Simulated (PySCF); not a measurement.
Level of theory: PySCF with PBE-D3(BJ)/def2-TZVP // PBE0-D4/def2-TZVP. Isolated molecules, 0 K electronic values unless said otherwise. One relaxed conformer stands for a flexible species; it need not be the lowest. Excitations are Tamm–Dancoff values on a coarser integration grid. The basis has no diffuse functions, so Rydberg states are missing or too high.

Reference species (SMILES): `C1=CN=C[CH+]C1` (not the most basic site) (charge +1, multiplicity 1).

```json
{
  "T1 excitation (TDA)": "0.98 eV",
  "brightest of the four lowest singlets (TDA)": "4.48 eV"
}
```

Changed species: `C1=CC[N+]C=C1` (not the most basic site) (proton added at C3; the reference has proton added at C1).

### Question
Give the shifts of the T1 excitation (TDA) and brightest of the four lowest singlets (TDA).

### Answer
the T1 excitation (TDA) increases by 0.36 eV, to 1.34 eV; the brightest of the four lowest singlets (TDA) rises by 0.51 eV, to 4.99 eV.
